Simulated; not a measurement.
Results of a calculation; reference values are marked as such.
Exchange energies: the exact (Fock) value of the Kohn-Sham orbitals and density-functional approximations, in hartree. Species: F2+ [He] 2s2 2p3; Tc2+ [Kr] 4d5; Zn [Ar] 3d10 4s2. Level of theory: non-relativistic Kohn-Sham, r2SCAN, spin-polarised, spherical densities, point nucleus; meta-GGA in the generalised Kohn-Sham scheme (a radial shooting solver on a logarithmic mesh with Libxc functionals). Every spin shell is full or empty, so the densities are truly spherical. Functionals are evaluated on that one density, not self-consistently.

| functional | F2+ | Tc2+ | Zn |
|---|---|---|---|
| exact | -9.20203 | -124.104 | -69.4940 |
| LDA | -8.2549 | -117.63 | -65.571 |
| B88 | -9.1817 | -124.10 | -69.789 |
| PBEsol | -8.7934 | -121.09 | -67.860 |
| RPBE | -9.2128 | -123.80 | -69.661 |
| PW91 | -9.1540 | -124.05 | -69.756 |
| PW86 | -9.2418 | -123.93 | -69.865 |
| SOGGA | -8.7850 | -121.07 | -67.846 |
| B86b | -9.1868 | -124.08 | -69.807 |
| G96 | -9.1893 | -124.47 | -69.940 |
| EV93 | -9.4392 | -123.85 | -69.876 |
| revTPSS | -9.1836 | -122.98 | -69.202 |
| SCAN | -9.2056 | -124.34 | -69.837 |
| r2SCAN | -9.1919 | -124.00 | -69.665 |
| MS2 | -9.2246 | -123.43 | -69.462 |

Run times: 3 timed runs behind this took 0.1 to 0.2 s of wall time each, on one thread (processor not recorded).
